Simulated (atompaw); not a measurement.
Pseudopotential generation for Sc: PAW (atompaw), LDA (PW92), scalar-relativistic.

Sc, PAW, made with atompaw 4.2.0.5 (LDA (PW92), scalar-relativistic). Core [Ne] 3s2, reference 3p6 3d1.5 4s1.5 4p0. Waves: 4s (bound): rc 3.00 bohr; 4s channel at 2.35 Ry: rc 3.00 bohr; 3p (bound): rc 1.65 bohr; 4p (bound, empty): rc 2.40 bohr; 3d (bound): rc 3.00 bohr; 3d channel at 0.95 Ry: rc 2.10 bohr. Local part: bessel scheme, radius 2.75 bohr. Core correction: smooth core density matched at 2.65 bohr. Augmentation charge: sinc compensation charge, radius 2.40 bohr; PAW radius 3.00 bohr; waves and projectors: custom rrkj gramschmidtortho.

**Question.** Estimate the cutoffs (Ry, on a coarse ladder) from which the occupation-weighted sum of valence levels, in a spherical-Bessel basis at the reference potential, stays within 10 and 1 mRy of its value at 400 Ry.

**Answer.** 30 Ry and 50 Ry.

**Question.** Does the potential have ghost states?

**Answer.** No extra level below or beside the all-electron valence levels (s, p, d, f tested).

**Question.** Is the overlap operator S = 1 + Σ q|β⟩⟨β| positive definite (Bessel basis up to 400 Ry)?

**Answer.** Yes: its lowest eigenvalue is 0.04 (p channel).

**Question.** Which valence shell sets the plane-wave cutoff?

**Answer.** 3p: its level needs 30 Ry to come within 1 mRy, against 10 Ry for 3d.

The atompaw run behind this took 11 s (wall time) on one thread (processor not recorded).
